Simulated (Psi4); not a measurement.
Cl₂Se (SMILES Cl[Se]Cl), singlet, geometry from GFN2-xTB.

Input for Psi4:
```
memory 2 GB

molecule {
0 1
  Se    0.00136488    0.00124916    0.68646471
  Cl    1.04133364    1.25945705   -0.69083200
  Cl   -1.04406340   -1.26195537   -0.68209743
}

set basis 6-31g**

energy('tpss')
print_variables()
```

Question: What does this run give for the nuclear repulsion energy, total energy, dipole moment, number of basis functions?

Answer: 
```
Property                           Value
-------------------------  -------------
nuclear repulsion energy     333.1576 Eh
total energy               -3321.5982 Eh
dipole moment                     1.08 D
number of basis functions             73
```
